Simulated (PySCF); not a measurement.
CHO2 (SMILES [O]C=O), doublet, at a GFN2-xTB geometry; CASSCF(5,6)/6-31G* run with PySCF.

Starting point, a job that works:

PySCF was given this input:
```python
from pyscf import gto, scf, mcscf
import numpy

mol = gto.Mole()
mol.atom = '''
    O    -1.073710   -0.429261   -0.004282
    C    -0.046169    0.187518    0.001412
    O     1.150280    0.118270    0.001940
    H    -0.335546    1.362823    0.010264
'''
mol.basis = '6-31g*'
mol.charge = 0
mol.spin = 1
mol.verbose = 4
mol.build()

mf = scf.ROHF(mol)
mf.kernel()
mc = mcscf.CASSCF(mf, 6, 5)
mc.fix_spin_(ss=0.75)
mc.kernel()
occ = numpy.linalg.eigvalsh(mc.fcisolver.make_rdm1(mc.ci, mc.ncas, mc.nelecas))[::-1]
ss = mc.fcisolver.spin_square(mc.ci, mc.ncas, mc.nelecas)[0]
print('natural occupations', occ.round(4), ' <S^2>', round(ss, 4))
```

It converges to -188.14675 Eh.

Edit:
```diff
 mf.kernel()
-mc = mcscf.CASSCF(mf, 6, 5)
+mc = mcscf.CASSCF(mf, 45, 5)
 mc.fix_spin_(ss=0.75)
```

### Question
What does the program do after this edit?

### Answer
The active space reaches past the basis. The run stops with an error: `AssertionError`.

Edit:
```diff
 mc.fix_spin_(ss=0.75)
+mc.max_cycle_macro = 1
 mc.kernel()
```

### Question
Predict the outcome of the edited job.

### Answer
max_cycle_macro is too small. The run doesn't converge: `1-step CASSCF not converged,   1 macro ( 21 JK   4 micro) steps`.
